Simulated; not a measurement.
Species: Eu IV. Configuration: [Kr] 4d10 4f6 5s2 5p5.75 6p0.25 (fractional occupations, a model configuration).

Calculated with a radial shooting solver on a logarithmic mesh with Libxc functionals: scalar-relativistic Kohn-Sham, LDA (Slater exchange, Perdew-Wang correlation), spin-unpolarised, spherical densities, finite nucleus; Fermi nuclear charge, rms radius 5.1115 fm.

Energy parts (eV):
part                      energy
total                 -294809.39
kinetic                315724.10
electron-nucleus      -716770.71
Hartree                112590.57
exchange-correlation    -6353.36

Orbitals (lengths in bohr, moments of r in powers of bohr; r(max) is where P^2 peaks; r(90%) holds 90 % of the orbital's charge):
orbital  occ.  eigenvalue (eV)      <r>  r(90%)   r(max)   <1/r>
1s          2        -48349.69  0.02234  0.0404  0.01421   70.15
2s          2        -7969.220  0.09519   0.147  0.08063   16.26
2p          6        -7107.981  0.08392   0.137  0.06514   15.23
3s          2        -1779.990   0.2499   0.366   0.2291   5.955
3p          6        -1511.865   0.2482   0.371   0.2246   5.610
3d         10        -1152.250   0.2261   0.352   0.1837   5.326
4s          2        -379.8631   0.5657   0.813   0.5272   2.512
4p          6        -291.4530   0.5987   0.871   0.5500   2.311
4d         10        -168.1437   0.6517   0.979   0.5722   2.034
5s          2         -74.6760    1.344    1.93    1.216  0.9875
5p       5.75         -52.5690    1.547    2.25    1.370  0.8452
4f          6         -35.1192   0.8719    1.48   0.5841   1.491
5d          0         -25.8910    2.155    3.23    1.815  0.5931
6s          0         -23.2284    3.124    4.43    2.887  0.4113
6p       0.25         -17.9217    3.688    5.23    3.428  0.3477

The highest occupied level is 6p at -17.922 eV. The configuration is held as typed, so some empty levels lie below it. The electron density at the nucleus is 6.032e+05 e/bohr^3 (large components only).

The run behind this needed 0.19 s of wall time on one thread (processor not recorded).
